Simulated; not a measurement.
```yaml
crystal:
  periodic: [false, false, false]
  atoms:
    - {symbol: W, position_ang: [-1.109318, 0.065377, 0.657551]}
    - {symbol: W, position_ang: [1.159046, -1.178365, -0.293762]}
    - {symbol: W, position_ang: [1.050503, 1.105016, -0.704420]}
    - {symbol: Te, position_ang: [3.238698, -0.154475, -1.717862]}
    - {symbol: Te, position_ang: [-3.627030, -0.055956, 0.649702]}
    - {symbol: Te, position_ang: [-0.740879, -0.402025, -2.043121]}
    - {symbol: Te, position_ang: [-0.085408, 2.421278, 1.347185]}
    - {symbol: Te, position_ang: [0.114387, -1.800839, 2.104726]}
basis:
  gaussian: {orbitals: def2-mTZVP}
hamiltonian: {xc: {name: PBE0}, dispersion: d4}
scf: {omitted_lower_state_checks: [starts]}
output: {forces: true}
```

```sh
$ dft run in.yaml --threads 4 --pin off --events-out ev --progress --plain --max-ram 6963MiB
```

It prints (some lines left out):

```
Functional definition: PBE0
3310 factors; integrals over basis functions are off by at most 5.6e-5 eV
mean field evaluation 1: about -41943.1643 eV, gradient 5.8e1 eV
mean field evaluation 2: about -41847.4755 eV, gradient 1.9e2 eV
mean field evaluation 4: about -41949.1925 eV, gradient 3.3e1 eV
mean field evaluation 8: about -41951.8731 eV, gradient 1.2e0 eV
mean field evaluation 16: about -41952.2945 eV, gradient 4.6e-2 eV
mean field -41952.29448551 eV, -1541.7183860558 hartree, gradient 6.5e-5 eV, S^2 0.000000; 0 other end points of the search recorded, 0 dependent functions left out
reference -41952.29451951 eV, -1541.7183873056 hartree; 81, 81 occupied and 207, 207 virtual orbitals, 3310 factors
Total energy: -41953.25469836 eV, -1541.7536732274 hartree
Atom 0 at    -1.109318     0.065377     0.657551 Å, force    -0.104611    -0.043541    -0.220791 eV/Å
Atom 1 at     1.159046    -1.178365    -0.293762 Å, force    -0.188647    -0.262825     0.244486 eV/Å
Atom 2 at     1.050503     1.105016    -0.704420 Å, force    -0.217519     0.309989     0.149345 eV/Å
Atom 3 at     3.238698    -0.154475    -1.717862 Å, force    -0.363495     0.022245     0.216413 eV/Å
Atom 4 at    -3.627030    -0.055956     0.649702 Å, force     0.576715     0.035569     0.044817 eV/Å
Atom 5 at    -0.740879    -0.402025    -2.043121 Å, force     0.186587     0.072371     0.354511 eV/Å
Atom 6 at    -0.085408     2.421278     1.347185 Å, force     0.068234    -0.344273    -0.345346 eV/Å
Atom 7 at     0.114387    -1.800839     2.104726 Å, force     0.042737     0.210465    -0.443435 eV/Å
Dipole moment:     0.577977    -0.043313    -0.394566 e Å
Checks for a lower state left out: starts
```

Hardware: 4 threads of Arm Neoverse V1 on a shared host. Wall time 34 s, peak host memory 1.9 GiB.

In the def2 sets Te, W take a core potential; there is no spin–orbit coupling. The restricted singlet is unstable towards broken spin symmetry in Hartree–Fock (as tested in another run); at RKS PBE0/def2-mTZVP this wasn't settled.
